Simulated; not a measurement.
def2 core potentials replace the inner electrons of I.

# Al13I- (charge -1, multiplicity 2)

These are CAM-B3LYP-D3(BJ)/def2-SVPD // B3LYP-D3(BJ)/def2-SVP in values and carry that method's errors.

The highest occupied spin orbital comes out as -3.38 eV and the charge on the central atom (Mulliken) comes out as -8.57 e. That is no physical charge but an artefact of Mulliken partitioning with diffuse basis functions on a buried atom; Löwdin partitioning of the same density gives -1.74 e. The total energy is -3448.5827 Ha and the cost is very roughly 20 core-minutes.

Bonds (Å): Al1–Al2 2.645, Al1–Al3 2.670, Al1–Al4 2.663, Al1–Al5 2.663, Al1–Al6 2.670, Al1–Al7 2.670, Al1–Al8 2.670, Al1–Al9 2.633, Al1–Al10 2.663, Al1–Al11 2.663, Al1–Al12 2.663, Al1–Al13 2.670, Al2–Al3 2.787, Al2–Al6 2.791, Al2–Al7 2.783, Al2–Al8 2.783, Al2–Al13 2.788, Al2–I14 2.558, Al3–Al6 2.802, Al3–Al7 2.802, Al3–Al11 2.783, Al3–Al12 2.783, Al4–Al5 2.821, Al4–Al8 2.782, Al4–Al9 2.818, Al4–Al10 2.821, Al4–Al13 2.782, Al5–Al7 2.782, Al5–Al8 2.782, Al5–Al9 2.819, Al5–Al12 2.821, Al6–Al10 2.783, Al6–Al11 2.784, Al6–Al13 2.802, Al7–Al8 2.803, Al7–Al12 2.782, Al8–Al13 2.803, Al9–Al10 2.816, Al9–Al11 2.818, Al9–Al12 2.820, Al10–Al11 2.821, Al10–Al13 2.783, Al11–Al12 2.820. Angles (°): Al2–Al1–Al3 63.2, Al2–Al1–Al4 115.6, Al2–Al1–Al5 115.6, Al2–Al1–Al6 63.3, Al2–Al1–Al7 63.1, Al2–Al1–Al8 63.1, Al2–Al1–Al9 179.9, Al2–Al1–Al10 115.8, Al2–Al1–Al11 115.8, Al2–Al1–Al12 115.7, Al2–Al1–Al13 63.3, Al3–Al1–Al4 178.9, Al3–Al1–Al5 116.4, Al3–Al1–Al6 63.3, Al3–Al1–Al7 63.3, Al3–Al1–Al8 116.2, Al3–Al1–Al9 116.8, Al3–Al1–Al10 116.4, Al3–Al1–Al11 62.9, Al3–Al1–Al12 62.9, Al3–Al1–Al13 116.2, Al4–Al1–Al5 64.0, Al4–Al1–Al6 116.4, Al4–Al1–Al7 116.4, Al4–Al1–Al8 62.9, Al4–Al1–Al9 64.3, Al4–Al1–Al10 64.0, Al4–Al1–Al11 118.0, Al4–Al1–Al12 118.0, Al4–Al1–Al13 62.9, Al5–Al1–Al6 178.9, Al5–Al1–Al7 62.9, Al5–Al1–Al8 62.9, Al5–Al1–Al9 64.3, Al5–Al1–Al10 118.0, Al5–Al1–Al11 117.9, Al5–Al1–Al12 64.0, Al5–Al1–Al13 116.4, Al6–Al1–Al7 116.2, Al6–Al1–Al8 116.2, Al6–Al1–Al9 116.8, Al6–Al1–Al10 62.9, Al6–Al1–Al11 62.9, Al6–Al1–Al12 116.3, Al6–Al1–Al13 63.3, Al7–Al1–Al8 63.3, Al7–Al1–Al9 116.8, Al7–Al1–Al10 178.9, Al7–Al1–Al11 116.3, Al7–Al1–Al12 62.9, Al7–Al1–Al13 116.2, Al8–Al1–Al9 116.8, Al8–Al1–Al10 116.4, Al8–Al1–Al11 179.0, Al8–Al1–Al12 116.3, Al8–Al1–Al13 63.3, Al9–Al1–Al10 64.2, Al9–Al1–Al11 64.3, Al9–Al1–Al12 64.3, Al9–Al1–Al13 116.7, Al10–Al1–Al11 64.0, Al10–Al1–Al12 117.9, Al10–Al1–Al13 62.9, Al11–Al1–Al12 63.9, Al11–Al1–Al13 116.4, Al12–Al1–Al13 178.9, Al1–Al2–Al3 58.8, Al1–Al2–Al6 58.8, Al1–Al2–Al7 58.9, Al1–Al2–Al8 58.9, Al1–Al2–Al13 58.8, Al1–Al2–I14 179.6, Al3–Al2–Al6 60.3, Al3–Al2–Al7 60.4, Al3–Al2–Al8 109.0, Al3–Al2–Al13 108.8, Al3–Al2–I14 121.1, Al6–Al2–Al7 108.9, Al6–Al2–Al8 108.9, Al6–Al2–Al13 60.3, Al6–Al2–I14 120.8, Al7–Al2–Al8 60.5, Al7–Al2–Al13 109.0, Al7–Al2–I14 121.5, Al8–Al2–Al13 60.4, Al8–Al2–I14 121.4, Al13–Al2–I14 121.0, Al1–Al3–Al2 57.9, Al1–Al3–Al6 58.4, Al1–Al3–Al7 58.4, Al1–Al3–Al11 58.4, Al1–Al3–Al12 58.4, Al2–Al3–Al6 59.9, Al2–Al3–Al7 59.7, Al2–Al3–Al11 107.7, Al2–Al3–Al12 107.5, Al6–Al3–Al7 108.0, Al6–Al3–Al11 59.8, Al6–Al3–Al12 108.4, Al7–Al3–Al11 108.4, Al7–Al3–Al12 59.8, Al11–Al3–Al12 60.9, Al1–Al4–Al5 58.0, Al1–Al4–Al8 58.7, Al1–Al4–Al9 57.3, Al1–Al4–Al10 58.0, Al1–Al4–Al13 58.7, Al5–Al4–Al8 59.5, Al5–Al4–Al9 60.0, Al5–Al4–Al10 108.0, Al5–Al4–Al13 107.9, Al8–Al4–Al9 107.5, Al8–Al4–Al10 108.0, Al8–Al4–Al13 60.5, Al9–Al4–Al10 59.9, Al9–Al4–Al13 107.5, Al10–Al4–Al13 59.6, Al1–Al5–Al4 58.0, Al1–Al5–Al7 58.7, Al1–Al5–Al8 58.7, Al1–Al5–Al9 57.3, Al1–Al5–Al12 58.0, Al4–Al5–Al7 107.9, Al4–Al5–Al8 59.5, Al4–Al5–Al9 59.9, Al4–Al5–Al12 108.0, Al7–Al5–Al8 60.5, Al7–Al5–Al9 107.5, Al7–Al5–Al12 59.5, Al8–Al5–Al9 107.5, Al8–Al5–Al12 107.9, Al9–Al5–Al12 60.0, Al1–Al6–Al2 57.9, Al1–Al6–Al3 58.4, Al1–Al6–Al10 58.4, Al1–Al6–Al11 58.4, Al1–Al6–Al13 58.3, Al2–Al6–Al3 59.8, Al2–Al6–Al10 107.6, Al2–Al6–Al11 107.6, Al2–Al6–Al13 59.8, Al3–Al6–Al10 108.5, Al3–Al6–Al11 59.8, Al3–Al6–Al13 108.0, Al10–Al6–Al11 60.9, Al10–Al6–Al13 59.8, Al11–Al6–Al13 108.5, Al1–Al7–Al2 58.0, Al1–Al7–Al3 58.3, Al1–Al7–Al5 58.4, Al1–Al7–Al8 58.3, Al1–Al7–Al12 58.4, Al2–Al7–Al3 59.9, Al2–Al7–Al5 107.6, Al2–Al7–Al8 59.8, Al2–Al7–Al12 107.7, Al3–Al7–Al5 108.5, Al3–Al7–Al8 108.0, Al3–Al7–Al12 59.8, Al5–Al7–Al8 59.8, Al5–Al7–Al12 60.9, Al8–Al7–Al12 108.5, Al1–Al8–Al2 58.0, Al1–Al8–Al4 58.4, Al1–Al8–Al5 58.4, Al1–Al8–Al7 58.3, Al1–Al8–Al13 58.3, Al2–Al8–Al4 107.7, Al2–Al8–Al5 107.6, Al2–Al8–Al7 59.8, Al2–Al8–Al13 59.9, Al4–Al8–Al5 60.9, Al4–Al8–Al7 108.5, Al4–Al8–Al13 59.8, Al5–Al8–Al7 59.8, Al5–Al8–Al13 108.4, Al7–Al8–Al13 108.0, Al1–Al9–Al4 58.4, Al1–Al9–Al5 58.4, Al1–Al9–Al10 58.4, Al1–Al9–Al11 58.4, Al1–Al9–Al12 58.3, Al4–Al9–Al5 60.1, Al4–Al9–Al10 60.1, Al4–Al9–Al11 108.2, Al4–Al9–Al12 108.1, Al5–Al9–Al10 108.2, Al5–Al9–Al11 108.1, Al5–Al9–Al12 60.0, Al10–Al9–Al11 60.1, Al10–Al9–Al12 108.1, Al11–Al9–Al12 60.0, Al1–Al10–Al4 58.0, Al1–Al10–Al6 58.7, Al1–Al10–Al9 57.4, Al1–Al10–Al11 58.0, Al1–Al10–Al13 58.7, Al4–Al10–Al6 107.9, Al4–Al10–Al9 60.0, Al4–Al10–Al11 108.0, Al4–Al10–Al13 59.5, Al6–Al10–Al9 107.5, Al6–Al10–Al11 59.6, Al6–Al10–Al13 60.5, Al9–Al10–Al11 60.0, Al9–Al10–Al13 107.5, Al11–Al10–Al13 107.9, Al1–Al11–Al3 58.7, Al1–Al11–Al6 58.7, Al1–Al11–Al9 57.3, Al1–Al11–Al10 58.0, Al1–Al11–Al12 58.0, Al3–Al11–Al6 60.4, Al3–Al11–Al9 107.5, Al3–Al11–Al10 107.9, Al3–Al11–Al12 59.6, Al6–Al11–Al9 107.4, Al6–Al11–Al10 59.5, Al6–Al11–Al12 107.9, Al9–Al11–Al10 59.9, Al9–Al11–Al12 60.0, Al10–Al11–Al12 108.0, Al1–Al12–Al3 58.7, Al1–Al12–Al5 58.0, Al1–Al12–Al7 58.7, Al1–Al12–Al9 57.3, Al1–Al12–Al11 58.0, Al3–Al12–Al5 107.9, Al3–Al12–Al7 60.5, Al3–Al12–Al9 107.4, Al3–Al12–Al11 59.6, Al5–Al12–Al7 59.5, Al5–Al12–Al9 60.0, Al5–Al12–Al11 108.0, Al7–Al12–Al9 107.5, Al7–Al12–Al11 108.0, Al9–Al12–Al11 59.9, Al1–Al13–Al2 57.9, Al1–Al13–Al4 58.4, Al1–Al13–Al6 58.3, Al1–Al13–Al8 58.3, Al1–Al13–Al10 58.4, Al2–Al13–Al4 107.5, Al2–Al13–Al6 59.9, Al2–Al13–Al8 59.7, Al2–Al13–Al10 107.7, Al4–Al13–Al6 108.5, Al4–Al13–Al8 59.7, Al4–Al13–Al10 60.9, Al6–Al13–Al8 108.0, Al6–Al13–Al10 59.8, Al8–Al13–Al10 108.4.
Charge -1, spin multiplicity 2.
